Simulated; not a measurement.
Gas-phase electronic energies from the program, PBE0-D4/def2-TZVP geometries. CCSD(T)/CBS is the MP2 limit (def2-TZVPP, def2-QZVPP) plus CCSD(T) − MP2 in def2-TZVPP, frozen cores. DFT in def2-TZVPP. B3LYP here is the variant with VWN-RPA as its local correlation; programs differ in this. HSE06 is defined as in plane-wave codes. Scalar relativity is left out up to krypton. One conformer a species, not always the lowest.

Reaction (redistribution): `[OH][Zn][N]([SiH3])[SiH3]` + `CC(C)BCl` → `C[CH](C)[Zn][OH]` + `[SiH3]N([SiH3])BCl`

| level | ΔE (kJ/mol) | difference from CCSD(T)/CBS |
| --- | --- | --- |
| LDA (SPW92) | -70.2 | -19.4 |
| PBE-D4 | -64.6 | -13.8 |
| revPBE-D4 | -63.7 | -12.9 |
| BLYP-D4 | -66.4 | -15.6 |
| r2SCAN-D4 | -55.9 | -5.1 |
| B97M-V | -50.3 | 0.5 |
| PBE0-D4 | -57.1 | -6.3 |
| B3LYP-D4 | -60.3 | -9.5 |
| r2SCAN0-D4 | -52.2 | -1.4 |
| HSE06-D4 | -57.0 | -6.2 |
| BHLYP-D4 | -51.5 | -0.7 |
| CAM-B3LYP-D4 | -56.4 | -5.6 |
| ωB97X-V | -50.9 | -0.1 |
| ωB97M-V | -57.1 | -6.3 |
| B2PLYP | -55.4 | -4.6 |
| PBE-QIDH | -50.9 | -0.1 |
| PBE | -64.1 | -13.3 |
| revPBE | -61.1 | -10.3 |
| BLYP | -64.7 | -13.9 |
| r2SCAN | -56.0 | -5.2 |
| PBE0 | -56.8 | -6.0 |
| B3LYP | -59.2 | -8.4 |
| r2SCANh | -54.4 | -3.6 |
| r2SCAN0 | -52.2 | -1.4 |
| HSE06 | -56.7 | -5.9 |
| BHLYP | -50.9 | -0.1 |
| CAM-B3LYP | -56.0 | -5.2 |
| LC-ωPBE | -51.0 | -0.2 |
| HF/def2-SVP | -37.8 | 13.0 |
| MP2/def2-SVP | -54.3 | -3.5 |
| CCSD/def2-SVP | -50.4 | 0.4 |
| CCSD(T)/def2-SVP | -52.9 | -2.1 |
| HF/def2-TZVPP | -34.1 | 16.7 |
| MP2/def2-TZVPP | -53.4 | -2.6 |
| CCSD/def2-TZVPP | -47.6 | 3.2 |
| CCSD(T)/def2-TZVPP | -50.4 | 0.4 |
| HF/def2-QZVPP | -31.6 | 19.2 |
| SCS-MP2/def2-QZVPP | -49.1 | 1.7 |
| MP2/CBS(def2) | -53.8 | -3.0 |
| CCSD/CBS(def2) | -48.0 | 2.8 |
| CCSD(T)/CBS | -50.8 | 0 |

Largest T1 diagnostic among the species: 0.016.

Leaving LDA and LC-ωPBE aside and taking each functional with its dispersion term where it has one, the values spread over 16.1 kJ/mol, from BLYP-D4 to B97M-V. LDA lies −6.2 kJ/mol from PBE without D4. From PBE to PBE0 (25 % exact exchange), in def2-TZVPP and without D4, ΔE moves by +7.3 kJ/mol. In def2-TZVPP, CCSD(T) changes the Hartree–Fock value by −16.3 kJ/mol (the triples alone add −2.8 kJ/mol) and MP2 changes it by −19.3 kJ/mol.

CCSD(T)/CBS has its own doubt, a few kJ/mol, so smaller differences from it don't rank the levels.

Wall-clock times of runs on species here (12 to 13 atoms): BLYP-D4/def2-TZVPP single point (4 runs), 1.2 to 3.9 s each; LC-wPBE/def2-TZVPP single point (3 runs), 1.6 to 4.7 s each; r2SCAN-D4/def2-TZVPP single point (4 runs), 2.4 to 9 s each; B3LYP-D4/def2-TZVPP single point (4 runs), 3.3 to 9.5 s each; MP2/def2-QZVPP single point (2 runs), 25 to 30 s each; PBE0-D4/def2-TZVP vibrational analysis (4 runs), 99 s to 5.4 min each. They ran on 4 threads of various AMD EPYC, Arm Neoverse and Intel Xeon processors. The hosts were shared with other jobs. The program was a development build.
